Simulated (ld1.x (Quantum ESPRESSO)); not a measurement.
**Pu: one change to a TM potential, before and after**

plutonium (Pu), norm-conserving Troullier–Martins (Kleinman–Bylander form), made with ld1.x (Quantum ESPRESSO) 7.5 (BLYP, scalar-relativistic). Core [Rn], reference 5f6 6d0 7s1 7p1. Waves: 7p (bound): rc 4.20 bohr; 6d (bound, empty): rc 2.75 bohr; 5f (bound): rc 1.85 bohr; 7s (bound): rc 2.85 bohr. Local part: the s channel. Core correction: Bessel-smoothed model core inside 1.70 bohr.

Change: reference 5f6 6d1 7s1 7p0.

Cutoffs: the cutoffs (Ry, on a coarse ladder) from which the occupation-weighted sum of valence levels, in a spherical-Bessel basis at the reference potential, stays within 10 and 1 mRy of its value at 400 Ry; they do not see the model core or the augmentation charge, which bear on the density cutoff. Errors are all-electron minus pseudo energies relative to the spin-unpolarised reference configuration.

What does the change do?

The potential gets neither clearly harder nor softer (90 Ry and 110 Ry → 90 Ry and 110 Ry); neither file shows a bound ghost at the reference potential, the only one tested.

| quantity | base | changed |
| --- | --- | --- |
| cutoff, loose | 90 Ry | 90 Ry |
| cutoff, tight | 110 Ry | 110 Ry |
| bound ghosts | none | none |
| largest error over its own tests, meV | -553 | -4882 |
| s: phases at 4.54 bohr within 0.05 rad from the reference energy up to (Ry; the scan ends near 5) | 0.7 | 0.7 |
| p: phases at 4.54 bohr within 0.05 rad from the reference energy up to (Ry; the scan ends near 5) | 0.9 | 1.0 |
| d: phases at 4.54 bohr within 0.05 rad from the reference energy up to (Ry; the scan ends near 5) | 0.7 | 0.8 |
| f: phases at 4.54 bohr within 0.05 rad from the reference energy up to (Ry; the scan ends near 5) | 0.3 | 0.4 |

Changed file: These tests converged, but a pseudo level misses the all-electron one widely, so the file describes the atom poorly there or has found another state: 5f5 6d1 7s2 7p0: 5f by 1.2 eV (a node warning on the way); 5f5 6d0 7s0 7p0: 5f by 2.4 eV; 5f4 6d0 7s0 7p0: 5f by 4.8 eV.

The phases are scanned on a grid, which can step over a narrow ghost, so a range of agreement may be shorter than given.

Of two timed runs behind this, the shorter needed 2.7 s of wall time and the longer 4.1 s, on one thread (processor not recorded).
